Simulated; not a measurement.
The numbers below are computed, except where a source is named.
Species: Ts. Configuration: [Rn] 5f14 6d10 7s2 7p5 (a chosen configuration; the ground configuration is not known). Code: a radial shooting solver on a logarithmic mesh with Libxc functionals. Model: scalar-relativistic Kohn-Sham, MS2 meta-GGA, spin-unpolarised, spherical densities, finite nucleus; meta-GGA in the generalised Kohn-Sham scheme; Fermi nuclear charge, rms radius 6.13 fm (estimated from 0.836 A^(1/3) + 0.57 fm).

Local quantities along the radius. ELF = 1/(1 + alpha^2) is the electron localisation function; alpha = (tau - tau_W)/tau_unif compares the Pauli kinetic energy density with that of the uniform gas; s = |grad rho|/(2 (3 pi^2)^(1/3) rho^(4/3)) is the reduced gradient. tau is taken from the large components.

| r (bohr) | ELF | alpha | s |
|---|---|---|---|
| 0.001307 | 0.999 | 0.02310 | 0.8854 |
| 0.001785 | 0.999 | 0.03414 | 0.8188 |
| 0.002458 | 0.997 | 0.05502 | 0.7812 |
| 0.003386 | 0.991 | 0.09786 | 0.7742 |
| 0.004625 | 0.964 | 0.1920 | 0.7937 |
| 0.00637 | 0.846 | 0.4264 | 0.8204 |
| 0.008702 | 0.541 | 0.9204 | 0.7805 |
| 0.01198 | 0.334 | 1.413 | 0.5607 |
| 0.0165 | 0.461 | 1.081 | 0.3203 |
| 0.02255 | 0.709 | 0.6411 | 0.3067 |
| 0.03105 | 0.737 | 0.5980 | 0.4235 |
| 0.04242 | 0.467 | 1.069 | 0.4737 |
| 0.05841 | 0.388 | 1.256 | 0.2394 |
| 0.08044 | 0.673 | 0.6978 | 0.2412 |
| 0.1099 | 0.553 | 0.8987 | 0.4075 |
| 0.1513 | 0.374 | 1.293 | 0.2114 |
| 0.2084 | 0.691 | 0.6683 | 0.2588 |
| 0.2847 | 0.460 | 1.084 | 0.5045 |
| 0.3921 | 0.429 | 1.153 | 0.2001 |
| 0.5357 | 0.636 | 0.7563 | 0.3432 |
| 0.7377 | 0.438 | 1.132 | 0.4607 |
| 1.016 | 0.540 | 0.9224 | 0.4472 |
| 1.388 | 0.516 | 0.9677 | 0.5965 |
| 1.911 | 0.448 | 1.110 | 0.7020 |
| 2.632 | 0.548 | 0.9082 | 0.8397 |
| 3.596 | 0.551 | 0.9028 | 1.326 |
| 4.952 | 0.262 | 1.678 | 2.743 |
| 6.765 | 0.028 | 5.918 | 7.144 |
| 9.316 | 0.000 | 45.42 | 26.87 |

On this mesh the ELF has minima near r = 0.012, 0.050, 0.13, 0.33, 0.74, 1.9 bohr, which separate the shells, and maxima near 0.026 (0.76), 0.094 (0.68), 0.21 (0.69), 0.54 (0.64), 1.2 (0.56), 3.1 (0.58).

Self-consistent cycle (total energy in hartree, residual of the potential): 1: -52889.82848, 2e+01; 2: -52892.56928, 1e+01; 3: -52889.23420, 2e+00; 4: -52888.38855, 2e-01; 5: -52888.42118, 2e-02; 6: -52888.43552, 3e-03; 7: -52888.43612, 2e-04; 8: -52888.43624, 1e-04; 9: -52888.43623, 2e-05; 10: -52888.43623, 3e-06.

Timing: the calculation behind this needed 0.15 s (wall time) on one thread (processor not recorded).
